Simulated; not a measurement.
Reactions of C2H7BOSi (`B[SiH2]C=CO`).

Isolated molecules relaxed with PBE0-D4/def2-TZVP; ΔE leaves out vibrations. CCSD(T)/CBS adds triple-zeta CCSD(T) − MP2 to the extrapolated MP2 energy (def2 sets, frozen cores). This one scheme is used for every species. Double bonds are as drawn, so ΔE can hold a change between cis and trans. DFT in def2-TZVPP. B3LYP here is the variant with VWN-RPA as its local correlation; programs differ in this. Each species was taken in one conformer, which may not be the lowest.

```csv
reaction,HF/CBS(def2) (kcal/mol),B3LYP-D4 (kcal/mol),r2SCAN-D4 (kcal/mol),ωB97M-V (kcal/mol),CCSD(T)/CBS(def2) (kcal/mol)
`B[SiH2]/C=C/O` + `N[SiH]([SiH3])S` → `BN[SiH]([SiH3])S` + `O/C=C/[SiH3]`,-58.4,-44.8,-37.5,-42.2,-42.8
`B[SiH2]/C=C/O` + SiH₄ → `O/C=C/[SiH2][SiH3]` + BH₃,-20.9,-6.9,-0.1,-3.0,-5.5
`B[SiH2]/C=C/O` → `CC1B[SiH2]O1`,-36.8,-22.9,-18.3,-22.9,-24.2
`B[SiH2]/C=C/O` + `C1N[SiH2]1` → `BN1C[SiH2]1` + `O/C=C/[SiH3]`,-60.4,-45.6,-37.7,-41.9,-42.4
`B[SiH2]/C=C/O` + `CCN[SiH3]` → `BNCC` + `O/C=C/[SiH2][SiH3]`,-45.6,-36.5,-30.6,-32.3,-34.0
`B[SiH2]/C=C/O` + H₂ → `O/C=C/[SiH3]` + BH₃,-34.8,-13.0,-4.6,-10.3,-11.4
`B[SiH2]/C=C/O` → `COB1C[SiH2]1`,-35.6,-27.7,-24.2,-26.5,-26.7
`B[SiH2]/C=C/O` + `OB[SiH3]` → `BOB[SiH3]` + `O/C=C/[SiH3]`,-55.3,-35.8,-27.6,-32.6,-33.9
```

Largest T1 diagnostic: 0.014, for `OB[SiH3]`.

Wall times of runs on species here (2 to 13 atoms): PBE0-D4/def2-TZVPP single point (16 runs), 0.05 to 10 s each; PBE0-D4/def2-TZVP vibrational analysis (12 runs), 0.15 s to 5 min each. They ran on 2 to 4 threads of various AMD EPYC, Arm Neoverse and Intel Xeon processors (where recorded). Some hosts were shared, so the times are rough. The program was a development build.
